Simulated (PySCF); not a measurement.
## Gas-phase XPS of Cu(AsMe3)(SH), computed

Species: Cu(AsMe3)(SH), C3H10AsCuS (singlet state).
Geometry (PBE0-D3(BJ)/def2-SVP, Å), atoms numbered from 1 in this order:
```xyz
16
C3H10AsCuS angstrom
Cu     0.096   -0.007   -2.326
As     0.061    0.015   -0.037
C     -1.293    1.110    0.824
C     -0.200   -1.683    0.870
C      1.677    0.658    0.828
H     -1.221    1.030    1.918
H     -2.287    0.778    0.496
H     -1.159    2.158    0.520
H     -1.175   -2.102    0.583
H      0.584   -2.385    0.554
H     -0.161   -1.554    1.961
H      2.523    0.025    0.528
H      1.879    1.687    0.497
H      1.570    0.635    1.922
S      0.177    0.010   -4.479
H     -1.106   -0.410   -4.591
```

Computed, not measured: delta-SCF UKS SCAN, pcX-2 on the ionised atom (unc-x2c-TZVPall on a metal), pcseg-1 elsewhere, spin-free X2C in PySCF 2.14.0. Vertical ΔSCF values, vacuum level as zero.

**Question.** List the computed XPS lines with their assignment.

**Answer.** 
```
 atom(s)   bonded to     level  binding energy (eV)  2p1/2 (eV)  count
     Cu1    S and As  Cu 2p3/2               937.46      958.12      1
C3/C4/C5  3 H and As      C 1s               290.99           –      3
     S15    H and Cu      S 1s              2474.87           –      1
```

**Question.** Which photon energy gives electrons from C 1s of C3/C4/C5 a kinetic energy of 50 eV, and what is their de Broglie wavelength?

**Answer.** hν = 290.99 + 50 = 340.99 eV, recoil neglected; λ = 12.264 Å/√(E/eV) = 1.73 Å.

**Question.** Express the binding energy of C 1s of C3/C4/C5 in atomic units and per mole.

**Answer.** 290.99 eV = 10.6937 Eh = 28076 kJ/mol.

Topologically equivalent atoms share the value of their first member; where this conformer doesn't relate them by symmetry, their own values could differ. Not every level is listed. For 2p shells one spin-free hole was relaxed; a mean-field spin–orbit operator and the ground-state splitting of the three 2p orbitals were then diagonalised within the shell. The shell's mean is (2 × 2p3/2 + 2p1/2)/3, and the degeneracies 2j + 1 give areas of 2:1. 2p1/2 minus 2p3/2 (ligand field included): Cu 20.66 eV. Satellites of the metal's 2p lines aren't described. No level of arsenic is listed. Isolated species at its PBE0-D3(BJ)/def2-SVP geometry, gas phase. Metal 2p energies of this one-determinant scheme are less reliable than its 1s energies.

The PySCF run behind this (16 atoms in its input) took 2.1 min (wall time) on one thread of AMD EPYC, with a peak memory of 0.85 GiB. The host was shared with other jobs, which can slow a run.
